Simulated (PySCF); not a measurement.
Geometry (Å), atoms numbered from 1 in this order:
```xyz
19

C    -1.685    1.810   -0.601
C    -0.868    1.288    0.320
P    -0.119   -0.312    0.110
C     1.686   -0.278    0.173
C     2.297    0.636   -0.880
C    -0.649   -1.478    1.368
F     0.277   -1.888    2.226
C    -1.916   -1.919    1.451
F    -2.349   -2.750    2.323
F    -2.818   -1.514    0.610
H    -2.139    2.794   -0.446
H    -1.939    1.292   -1.532
H    -0.630    1.811    1.254
H    -0.546   -0.786   -1.151
H     1.944    0.027    1.202
H     2.010   -1.327    0.065
H     2.056    0.306   -1.901
H     3.391    0.619   -0.776
H     1.968    1.679   -0.762
```

Total charge +1.

Geometry: PBE0-D3(BJ)/def2-SVP; GIAO shifts from PySCF, gas phase, non-relativistic, averaged over equivalent atoms.

At KT2/pcSseg-1 (222 basis functions, 62 s wall time on 1 thread of an Arm Neoverse V1, shared host):
```
      atoms  δ (ppm)
         C8    162.7
         C1    151.6
         C6    109.7
         C2    109.5
         C4     16.4
         C5      8.1
         P3    -13.4
         F9    -72.5
        F10   -106.6
         F7   -233.6
        H11     7.22
        H12     6.89
        H14     6.42
        H13     6.03
        H15     2.68
        H16     2.55
H17/H18/H19     1.65
```

δ = σ(ref) − σ, references computed at the same level: 13C (σ = 183.22 ppm) and 1H (σ = 31.18 ppm) vs TMS; H3PO4 for 31P (σ = 325.43 ppm); 19F (σ = 138.57 ppm) against CFCl3.

Question: What do these become at PBE0/pcSseg-1?

Answer: 
```json
{"atoms": "C8", "δ at PBE0/pcSseg-1": "169.8", "change": "+7.1"}
{"atoms": "C1", "δ at PBE0/pcSseg-1": "164.7", "change": "+13.1"}
{"atoms": "C6", "δ at PBE0/pcSseg-1": "115.2", "change": "+5.5"}
{"atoms": "C2", "δ at PBE0/pcSseg-1": "116.8", "change": "+7.3"}
{"atoms": "C4", "δ at PBE0/pcSseg-1": "14.5", "change": "-1.9"}
{"atoms": "C5", "δ at PBE0/pcSseg-1": "6.8", "change": "-1.3"}
{"atoms": "P3", "δ at PBE0/pcSseg-1": "-10.9", "change": "+2.5"}
{"atoms": "F9", "δ at PBE0/pcSseg-1": "-49.0", "change": "+23.5"}
{"atoms": "F10", "δ at PBE0/pcSseg-1": "-82.7", "change": "+23.9"}
{"atoms": "F7", "δ at PBE0/pcSseg-1": "-212.7", "change": "+20.9"}
{"atoms": "H11", "δ at PBE0/pcSseg-1": "7.55", "change": "+0.33"}
{"atoms": "H12", "δ at PBE0/pcSseg-1": "7.22", "change": "+0.33"}
{"atoms": "H14", "δ at PBE0/pcSseg-1": "6.41", "change": "-0.01"}
{"atoms": "H13", "δ at PBE0/pcSseg-1": "6.22", "change": "+0.19"}
{"atoms": "H15", "δ at PBE0/pcSseg-1": "2.62", "change": "-0.06"}
{"atoms": "H16", "δ at PBE0/pcSseg-1": "2.46", "change": "-0.09"}
{"atoms": "H17/H18/H19", "δ at PBE0/pcSseg-1": "1.62", "change": "-0.03"}
```

Shifts are taken against calculated references (same method and geometry level): 13C (σref 184.41), 1H (σref 31.27) vs TMS; 31P (σref 310.13) against H3PO4; 19F (σref 177.25) vs CFCl3.

The largest change is at F10 (vinylic fluorine). Cost: 222 basis functions, 51 s wall time on 1 thread of an Arm Neoverse V1, shared host. The order of the carbon signals changes between the two levels.

Unscaled 19F shifts against computed CFCl3 carry errors that often reach 10 to 50 ppm. Experimental scales use liquid or dissolved standards, which lie at an offset from isolated H3PO4.
